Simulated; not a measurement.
Nudged elastic band run: C₁₉O₂

input.yaml

```yaml
crystal:
  lattice:
    - [7.398, 0.0, 0.0]
    - [-3.699, 6.406856, 0.0]
    - [0.0, 0.0, 13.0]
  atoms:
    - { symbol: C, position: [0.01117563, -0.00513684, 0.0634848] }
    - { symbol: C, position: [0.23493964, 0.10677291, 0.06352108] }
    - { symbol: C, position: [0.01322875, 0.32845768, 0.06329925] }
    - { symbol: C, position: [0.23283415, 0.43819189, 0.06350452] }
    - { symbol: C, position: [0.01134201, 0.65963679, 0.06372372] }
    - { symbol: C, position: [0.23467435, 0.77133392, 0.06375893] }
    - { symbol: C, position: [0.34655831, -0.00489277, 0.0636776] }
    - { symbol: C, position: [0.56608745, 0.10486969, 0.06352809] }
    - { symbol: C, position: [0.34469002, 0.32628085, 0.0635264] }
    - { symbol: C, position: [0.56797921, 0.437946, 0.06369545] }
    - { symbol: C, position: [0.3444511, 0.66154393, 0.06372631] }
    - { symbol: C, position: [0.56822752, 0.77341582, 0.0636856] }
    - { symbol: C, position: [0.67792913, -0.00704462, 0.06343746] }
    - { symbol: C, position: [0.90129478, 0.10459601, 0.06326306] }
    - { symbol: C, position: [0.67774083, 0.32817823, 0.06355736] }
    - { symbol: C, position: [0.90150213, 0.4400935, 0.06350342] }
    - { symbol: C, position: [0.67986693, 0.66171801, 0.06375621] }
    - { symbol: C, position: [0.8994351, 0.77150405, 0.0637282] }
    - { symbol: C, position: [-0.03213717, 0.21142549, 0.31349225] }
    - { symbol: O, position: [-0.19257287, 0.20700962, 0.31340487] }
    - { symbol: O, position: [0.12827991, 0.21583794, 0.31411034] }
basis:
  ecutwfc: 420.0
kpoints:
  mp_grid: { grid: [2, 2, 1] }
hamiltonian:
  xc: pbe
  dispersion: d3bj
scf:
  occupations: { method: gaussian, width: 0.02 }
  lower_state_search: "off"
neb:
  images: 7
  f_tol: 0.05
  initial_path: idpp
  max_iterations: 19
  spring: { min: 2.0, max: 10.0 }
  final_atoms:
    - { symbol: C, position: [0.00390057, -0.00574682, 0.06159418] }
    - { symbol: C, position: [0.22693233, 0.10494531, 0.05817129] }
    - { symbol: C, position: [0.00511457, 0.32603844, 0.05652312] }
    - { symbol: C, position: [0.22485515, 0.43607765, 0.05669682] }
    - { symbol: C, position: [0.00300951, 0.65706639, 0.05827999] }
    - { symbol: C, position: [0.2260321, 0.76777188, 0.06197606] }
    - { symbol: C, position: [0.33927144, -0.00572754, 0.06199071] }
    - { symbol: C, position: [0.55634871, 0.10550136, 0.06376645] }
    - { symbol: C, position: [0.3369092, 0.32489696, 0.0573057] }
    - { symbol: C, position: [0.56015458, 0.43603564, 0.05715453] }
    - { symbol: C, position: [0.33193312, 0.65657754, 0.06372441] }
    - { symbol: C, position: [0.55666802, 0.76431959, 0.08370182] }
    - { symbol: C, position: [0.67339951, -0.00219799, 0.083606] }
    - { symbol: C, position: [0.89799778, 0.10546112, 0.06321084] }
    - { symbol: C, position: [0.66983058, 0.32601574, 0.05711233] }
    - { symbol: C, position: [0.89303736, 0.43716021, 0.05727428] }
    - { symbol: C, position: [0.67360462, 0.65655393, 0.06371354] }
    - { symbol: C, position: [0.89069454, 0.76776456, 0.06185606] }
    - { symbol: C, position: [0.04842511, 0.28885036, 0.30557468] }
    - { symbol: O, position: [-0.38450206, -0.11867195, 0.18007993] }
    - { symbol: O, position: [0.14912536, 0.21485709, 0.31822577] }
  order_check: false
```

Run as:

```bash
$ dft run input.yaml --threads 1 --pin off --max-ram 3072MiB --backend cpu --events-out ev --progress --plain --runs-dir out
```

Output, in part (warnings, iteration lines):

```
NEB end point (image 0): max|allowed force component| = 2.925e-2 eV/Å (the criterion of neb.relax_end_points is 1.000e-2)
NEB end point (image 8): max|allowed force component| = 5.139e-3 eV/Å (the criterion of neb.relax_end_points is 1.000e-2)
NEB iter   1: max|band force component| = 8.042e0 eV/Å  barrier→ = 6.8609 eV  barrier← = 2.9256 eV  Δτ_max = 0.2000 Å  (213 SCF iters)
NEB iter   2: max|band force component| = 6.098e0 eV/Å  barrier→ = 6.3378 eV  barrier← = 2.4025 eV  Δτ_max = 0.2000 Å  (126 SCF iters)
NEB iter   3: max|band force component| = 1.867e1 eV/Å  barrier→ = 5.9976 eV  barrier← = 2.0623 eV  Δτ_max = 0.1017 Å  (98 SCF iters)
NEB iter   4: max|band force component| = 6.815e0 eV/Å  barrier→ = 5.7480 eV  barrier← = 1.8127 eV  Δτ_max = 0.0522 Å  (102 SCF iters)
NEB iter   5: max|band force component| = 6.202e0 eV/Å  barrier→ = 5.5673 eV  barrier← = 1.6321 eV  Δτ_max = 0.0510 Å  (93 SCF iters)
NEB iter   6: max|band force component| = 4.612e0 eV/Å  barrier→ = 5.3804 eV  barrier← = 1.4451 eV  Δτ_max = 0.0510 Å  (92 SCF iters)
NEB iter   7: max|band force component| = 4.118e0 eV/Å  barrier→ = 5.2346 eV  barrier← = 1.2994 eV  Δτ_max = 0.1021 Å  (77 SCF iters)
NEB iter   8: max|band force component| = 4.979e0 eV/Å  barrier→ = 5.0522 eV  barrier← = 1.1170 eV  Δτ_max = 0.2000 Å  (67 SCF iters)
[... lines left out ...]
NEB iter  16: max|band force component| = 1.535e0 eV/Å  barrier→ = 4.8019 eV  barrier← = 0.8666 eV  Δτ_max = 0.0507 Å  (71 SCF iters)
NEB iter  17: max|band force component| = 1.234e0 eV/Å  barrier→ = 4.7858 eV  barrier← = 0.8505 eV  Δτ_max = 0.0504 Å  (63 SCF iters)
NEB iter  19: max|band force component| = 4.124e-1 eV/Å  barrier→ = 4.7714 eV  barrier← = 0.8361 eV  CI = image 4  Δτ_max = 0.1013 Å  (59 SCF iters)
Error: NEB band did not converge after 19 iterations: max|band force component| = 4.12e-1 eV/Å (threshold 5.0e-2); raise `neb.max_iterations` in a new run, which can start from the last band evaluated (`neb.initial_path`, with `crystal.atoms` and `neb.final_atoms` set to its first and last images), …
```

The run ended unconverged. The band didn't meet its force threshold, so its energies are provisional: the largest band force was still 0.41 eV/Å, and over the last iterations the top moved between 4.77 and 4.79 eV. Limits of this set-up: coarse k mesh, slab without dipole correction.

Final band (atoms are numbered from 1 in the order of the input):

```
image  path coordinate (Å)  energy (eV)  C19–O20 (Å)  C12–O20 (Å)  C13–O20 (Å)
    0                 0.00         0.00         1.17         4.28         3.53
    1                 1.29         0.01         1.17         3.63         3.25
    2                 2.57         1.36         1.20         2.52         2.10
    3                 2.98         4.36         1.57         2.22         1.64
    4                 3.23         4.77         1.90         2.04         1.47
    5                 3.48         4.54         2.17         1.77         1.45
    6                 3.78         4.06         2.51         1.49         1.46
    7                 4.49         3.96         3.01         1.46         1.46
    8                 5.52         3.94         3.51         1.46         1.46
```

Run time: 21 min on 1 thread of Arm Neoverse V2, on a shared host, peak memory 1.1 GiB.
